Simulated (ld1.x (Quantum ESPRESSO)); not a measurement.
**Pu, PAW: configuration errors across variants**

ld1.x (Quantum ESPRESSO) 7.5 input, shortened:

```
&input
   title='Pu', zed=94., rel=1, dft='REVPBE', iswitch=3,
   config='[Rn] 5f6 6d0 7s1 7p1'
 /
 &inputp
   pseudotype=3, lpaw=.true., tm=.true., lloc=-2, rcloc=3.00,
   nlcc=.true.,
   which_augfun='GAUSS', rmatch_augfun=1.40
 /
8
6S  1  0   2.00   0.00  2.10  2.60  0.0
7S  2  0   1.00   0.00  2.10  2.60  0.0
6P  2  1   6.00   0.00  2.30  2.85  0.0
7P  3  1   1.00   0.00  2.30  2.85  0.0
6D  3  2   0.00   0.00  3.15  3.40  0.0
6D  3  2   0.00   0.25  3.15  3.40  0.0
5F  4  3   6.00   0.00  1.40  1.75  0.0
5F  4  3   0.00   1.75  1.40  1.75  0.0
 &test
   configts(1)='5f6 6s2 6p6 6d0 7s1 7p1'
 /
```

All-electron excitation energies from the reference (eV): (1) 5f6 6s2 6p6 6d0 7s2 7p0 -2.958; (2) 5f6 6s2 6p6 6d0 7s1 7p0 3.272; (3) 5f6 6s2 6p6 6d0 7s0 7p0 14.857; (4) 5f6 6s2 6p6 6d0.5 7s1.5 7p0 -1.691.

Errors AE − PS in meV (a dash: test not solved or not reliable):

```tsv
change	(1)	(2)	(3)	(4)	bound ghosts
base	+3.6	+3.0	+3.0	+6.4	none
wave 6d channel at 0.25 Ry: rcut 3.15, rcutus 3.40 bohr becomes 6d channel at -0.14 Ry: rcut 3.15, rcutus 3.40 bohr	+3.6	+3.0	+3.1	+6.5	none
wave 6d channel at 0.25 Ry: rcut 3.15, rcutus 3.40 bohr becomes 6d channel at -0.02 Ry: rcut 3.15, rcutus 3.40 bohr	+3.6	+3.0	+3.1	+6.5	none
wave 6d channel at 0.25 Ry: rcut 3.15, rcutus 3.40 bohr becomes 6d channel at 0.28 Ry: rcut 3.15, rcutus 3.40 bohr	+3.6	+3.0	+3.0	+6.4	none
wave 6d channel at 0.25 Ry: rcut 3.15, rcutus 3.40 bohr becomes 6d channel at 0.88 Ry: rcut 3.15, rcutus 3.40 bohr	+3.5	+3.0	+3.1	+6.8	none
wave 6d channel at 0.25 Ry: rcut 3.15, rcutus 3.40 bohr becomes 6d channel at 5.89 Ry: rcut 3.15, rcutus 3.40 bohr	+3.6	+3.0	+3.1	+4.6	none
```

Question: Give the same row for: wave 6d channel at 0.25 Ry: rcut 3.15, rcutus 3.40 bohr becomes 6d channel at 2.21 Ry: rcut 3.15, rcutus 3.40 bohr.

Answer: +3.6, +3.0, +3.1, +6.0; bound ghosts: none.

Time and hardware: 7 timed runs behind this took 3.4 to 5.1 s of wall time each (median 3.5 s), on one thread (processor not recorded).
